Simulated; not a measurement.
Isolated molecules relaxed with PBE0-D4/def2-TZVP; ΔE leaves out vibrations. CCSD(T)/CBS is the MP2 limit (def2-TZVPP, def2-QZVPP) plus CCSD(T) − MP2 in def2-TZVPP, frozen cores. This one scheme is used for every species. Functionals use def2-TZVPP. B3LYP here is the variant with VWN-RPA as its local correlation; programs differ in this. def2 core potentials past Kr. For Se, Sn outer-core shells are correlated without core-valence functions, which leaves a few kJ/mol of doubt a bond. Scalar relativity is left out up to krypton. One conformer a species, not always the lowest.

Reaction (formal exchange of groups at the Sn–O bond): `C[O][Sn]([NH2])([F])[F]` + `OC[SeH]` → `[NH2][Sn]([F])([F])[SeH]` + `COCO`

| level | ΔE (kcal/mol) | difference from CCSD(T)/CBS |
| --- | --- | --- |
| PBE-D4 | -16.9 | -0.9 |
| r2SCAN-D4 | -17.2 | -1.2 |
| B2PLYP | -16.3 | -0.3 |
| PBE0 | -18.4 | -2.4 |
| B3LYP | -17.1 | -1.1 |
| HF/def2-TZVPP | -19.3 | -3.3 |
| MP2/def2-QZVPP | -15.6 | 0.4 |
| HF/CBS(def2) | -18.9 | -2.9 |
| MP2/CBS(def2) | -15.9 | 0.1 |
| CCSD/CBS(def2) | -16.6 | -0.6 |
| CCSD(T)/CBS | -16.0 | 0 |

Largest T1 diagnostic among the species: 0.014.

In def2-TZVPP, CCSD(T) changes the Hartree–Fock value by +3.6 kcal/mol (the triples alone add +0.5 kcal/mol) and MP2 changes it by +3.8 kcal/mol. From PBE to PBE0 (25 % exact exchange), in def2-TZVPP and without D4, ΔE moves by −1.6 kcal/mol.

CCSD(T)/CBS has its own doubt, a few kJ/mol and more with outer-core shells, so smaller differences from it don't rank the levels.

Wall-clock times of runs on species here (7 to 11 atoms): PBE-D4/def2-TZVPP single point (4 runs), 0.95 to 4.2 s each on 2 to 4 threads; PBE0-D4/def2-TZVP vibrational analysis (3 runs), 58 to 98 s each on 2 to 4 threads, plus one NVIDIA H100 GPU for one of the runs. They ran on various AMD EPYC and Arm Neoverse processors (where recorded). Some hosts and some GPUs were shared with other jobs. The program was a development build.
